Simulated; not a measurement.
Values are calculated unless marked as measured or tabulated.
Problem. Coulomb parameter of the 5f shell of the fermium ion Fm3+ in the model configuration [Rn] 5f10 7s1, as a second difference U = [E(n + 0.5) + E(n - 0.5) - 2 E(n)] / (0.5)^2 with all orbitals relaxed. "Bare": the charge of the atom changes with n. "Screened": the 7s shell takes up the change at fixed total charge, which measures U(5f,5f) + U(7s,7s) - 2 U(5f,7s). Code: a radial shooting solver on a logarithmic mesh with Libxc functionals. Model: Dirac Kohn-Sham, PBE, spin-unpolarised, spherical densities, finite nucleus; open shells are shared between the two j in proportion to 2j + 1; Fermi nuclear charge, rms radius 5.89 fm (estimated from 0.836 A^(1/3) + 0.57 fm). Estimate both.

Solution. U(bare) = 16.481 eV, U(screened by 7s) = 5.054 eV.

Run times: 5 timed runs behind this took 0.16 to 0.17 s of wall time each (median 0.17 s), on one thread (processor not recorded).
